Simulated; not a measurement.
Coherent X-ray form factor from a spherical all-electron density. Method: non-relativistic Kohn-Sham, LB94 model potential, spin-polarised, spherical densities, point nucleus; computed with a radial shooting solver on a logarithmic mesh with Libxc functionals.

sin(theta)/lambda (1/angstrom),f0 (electrons)
0.05,80.352
0.1,78.506
0.15,75.726
0.2,72.346
0.25,68.686
0.3,64.984
0.4,57.987
0.5,51.850
0.6,46.619
0.8,38.466
1,32.320
1.25,26.122
1.5,21.278
2,15.531

The species is in the configuration that NIST lists as its ground one. Which atom or ion scatters so?

Answer. The francium ion Fr6+, [Hg] 6p1. Extrapolating in s^2 from the first two rows gives f0(0) = 81.0, near the electron count 81; among species with that count, the fall with angle is slower the higher Z, and the table is that of Z = 87; from so few rows the species is fixed only to a neighbour or two.

Cost: the run behind this took 0.4 s on one thread (processor not recorded).
